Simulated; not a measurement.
Reaction (redistribution): `N[BH][SbH2]` + `NCC([SiH3])S` → `[SiH3][CH](S)[SbH2]` + `NBCN`

Program: an electronic-structure code. Geometries: PBE0-D4/def2-TZVP. ΔE: electronic, gas phase. CBS: MP2 limit from def2 TZ/QZ plus the TZ coupled-cluster correction, frozen cores. Functionals use def2-TZVPP. Elements past krypton have def2 core potentials. For Sb outer-core shells are correlated without core-valence functions, which leaves a few kJ/mol of doubt a bond. Each species was taken in one conformer, which may not be the lowest.

```tsv
level	ΔE (kJ/mol)
ωB97X-V	16.1
MP2/def2-SVP	33.6
```

Question: What does CCSD(T)/CBS give? (Best estimate.)

Answer: Computed: +10.7 kJ/mol. The listed levels differ from it by 5.4, 22.9 kJ/mol.

Question: What do rigid-rotor, harmonic-oscillator terms from PBE0-D4/def2-TZVP frequencies (298.15 K, 1 bar) make of the CCSD(T)/CBS value? (An estimate is asked.)

Answer: Computed: ΔZPE = -5.0 kJ/mol, ΔH = +7.2 kJ/mol, ΔS = 19 J/(mol·K), ΔG = +1.5 kJ/mol. Modes under 50 cm⁻¹ make the entropy rough.

Largest T1 diagnostic among the species: 0.014.

From BLYP to BHLYP (50 % exact exchange), in def2-TZVPP and without D4, ΔE moves by +4.4 kJ/mol. At CCSD(T), def2-SVP lies +26.1 kJ/mol from the extrapolated value and def2-TZVPP +4.3 kJ/mol.

CCSD(T)/CBS has its own doubt, a few kJ/mol and more with outer-core shells, so smaller differences from it don't rank the levels.

Wall times of runs on species here (8 to 14 atoms): PBE0-D4/def2-TZVPP single point (4 runs), 2.5 to 4.7 s each; wB97X-V/def2-TZVPP single point (4 runs), 7 to 12 s each; PBE0-D4/def2-TZVP relaxation (4 runs), 29 to 65 s each; PBE0-D4/def2-TZVP vibrational analysis (4 runs), 87 s to 4.2 min each. They ran on 2 to 4 threads of various Arm Neoverse and Intel Xeon processors. The hosts were shared, so the times are rough. The program was a development build.
